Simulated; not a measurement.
Someone proposes this structure and relaxes it. [WF4(OH)]+, start shape: pentagonal planar.

```xyz
7

W     -0.3898     0.0011    -0.0022
F      0.1708    -1.7241    -0.0022
F     -1.8587    -1.0661    -0.0022
F     -1.8586     1.0683    -0.0022
F      0.1648     1.7078    -0.0022
O      1.3986     0.0011    -0.0022
H      2.3729     0.0118     0.0130
```
Charge +1, spin multiplicity 1.

Question: Describe the outcome of relaxing it with PBE0/def2-TZVP with def2 ECPs, restricted.

Answer: After 28 energy evaluations the energy has fallen by 153.8 kcal/mol and the intended bonds are there, in a shape that is distorted square pyramidal, O at the apex, trans F/F. The end point (C2v): very flat minimum (lowest mode 17 cm⁻¹; its symmetry is not resolved).

Final geometry:
```xyz
7

W     -0.3069    -0.0035    -0.1709
F     -0.2126    -1.2275    -1.4910
F     -1.2812    -1.2405     0.7166
F     -1.3984     1.2064     0.6003
F     -0.1028     1.2233    -1.4824
O      1.2281     0.0177     0.6741
H      2.0737     0.0240     1.1530
```

Another start of this set ends 0.57 kcal/mol lower at this level (trigonal bipyramidal, trans F/O; that end against this one: O–W 1.79 against 1.75 Å; sorted bond angles differing by up to 72°; C3v). Spin–orbit coupling is left out, which matters for heavy atoms. Bonds are judged by distance (1.2 times the sum of covalent radii, 1.32 for bridging hydrogen, 1.5 where pieces are held stiffly; atoms across a flat four-ring of two O, N, S or halogen bridges, and doubly bridged s-block atoms, are not joined).
